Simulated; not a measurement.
The numbers below are computed, except where a source is named.
Problem. All-electron atom: Rn4+ in [Xe] 4f14 5d10 6s1.75 6p2 6d0.25 (fractional occupations, a model configuration). Code: a radial shooting solver on a logarithmic mesh with Libxc functionals. Model: Dirac Kohn-Sham, BLYP, spin-unpolarised, spherical densities, finite nucleus; open shells are shared between the two j in proportion to 2j + 1; Fermi nuclear charge, rms radius 5.6915 fm. Some entries of the table are withheld. Estimate them.

orbital,occ.,eigenvalue (eV),<1/r> (bohr^-1)
1s1/2,2,(1),(2)
2s1/2,2,-17941.17,27.24
2p1/2,2,-17274.03,27.21
2p3/2,4,-14522.83,21.08
3s1/2,2,-4433.086,9.968
3p1/2,2,-4128.033,9.883
3p3/2,4,-3505.818,8.274
3d3/2,4,(3),8.176
3d5/2,6,(4),7.830
4s1/2,2,-1090.461,4.253
4p1/2,2,-955.5813,4.145
4p3/2,4,-799.1363,3.590
4d3/2,4,-579.8922,3.401
4d5/2,6,-550.7419,3.279
4f5/2,6,-264.5209,2.975
4f7/2,8,-257.4747,2.929
5s1/2,2,-245.1644,1.823
5p1/2,2,-196.1556,(5)
5p3/2,4,-163.2955,(6)
5d3/2,4,-92.6749,1.259
5d5/2,6,-88.1638,1.216
6s1/2,1.75,-62.4101,0.7519
6p1/2,0.666667,-49.2028,0.6654
6p3/2,1.33333,-43.8564,0.5979
6d3/2,0.1,-27.6526,0.4517
6d5/2,0.15,-27.0519,0.4416

Solution. 
(1) 1s1/2 eigenvalue (eV): -98409.38
(2) 1s1/2 <1/r> (bohr^-1): 109.2
(3) 3d3/2 eigenvalue (eV): -3006.682
(4) 3d5/2 eigenvalue (eV): -2876.388
(5) 5p1/2 <1/r> (bohr^-1): 1.708
(6) 5p3/2 <1/r> (bohr^-1): 1.505

The calculation behind this needed 0.26 s of wall time on one thread of Arm Neoverse N1. The host was shared with other jobs, which can slow a run.
